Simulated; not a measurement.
Question: The mean radii <r> (bohr) of the occupied orbitals of an atom or ion are listed with their occupations. Method: Dirac Kohn-Sham, PBE, spin-unpolarised, spherical densities, point nucleus; computed with a radial shooting solver on a logarithmic mesh with Libxc functionals.

| orbital | occ. | <r> |
|---|---|---|
| 1s1/2 | 2 | 0.01138 |
| 2s1/2 | 2 | 0.04689 |
| 2p1/2 | 2 | 0.03730 |
| 2p3/2 | 4 | 0.04919 |
| 3s1/2 | 2 | 0.1231 |
| 3p1/2 | 2 | 0.1149 |
| 3p3/2 | 4 | 0.1361 |
| 3d3/2 | 4 | 0.1165 |
| 3d5/2 | 6 | 0.1225 |
| 4s1/2 | 2 | 0.2650 |
| 4p1/2 | 2 | 0.2619 |
| 4p3/2 | 4 | 0.3018 |
| 4d3/2 | 4 | 0.2946 |
| 4d5/2 | 6 | 0.3058 |
| 4f5/2 | 6 | 0.2871 |
| 4f7/2 | 8 | 0.2924 |
| 5s1/2 | 2 | 0.5339 |
| 5p1/2 | 2 | 0.5483 |
| 5p3/2 | 4 | 0.6295 |
| 5d3/2 | 4 | 0.6789 |
| 5d5/2 | 6 | 0.7049 |
| 6s1/2 | 2 | 1.113 |
| 6p1/2 | 2 | 1.199 |
| 5f5/2 | 4.28571 | 0.8751 |
| 6p3/2 | 4 | 1.388 |
| 5f7/2 | 5.71429 | 0.8935 |

Name the element and its charge. Open shells, if any, are shared by 2j + 1.

Answer: Z = 103, lawrencium, charge +7: Lr7+ in [Rn] 5f10. The 1s radius gives Z: for a bare nucleus <r> = (2 gamma + 1)/(2Z) with gamma = sqrt(1 - (Z/c)^2), 0.01126 bohr for Z = 103, and screening makes it slightly larger (0.01138 here). The occupations add up to 96, and the charge is Z minus that.

Timing: the calculation behind this needed 0.2 s on one thread (processor not recorded).
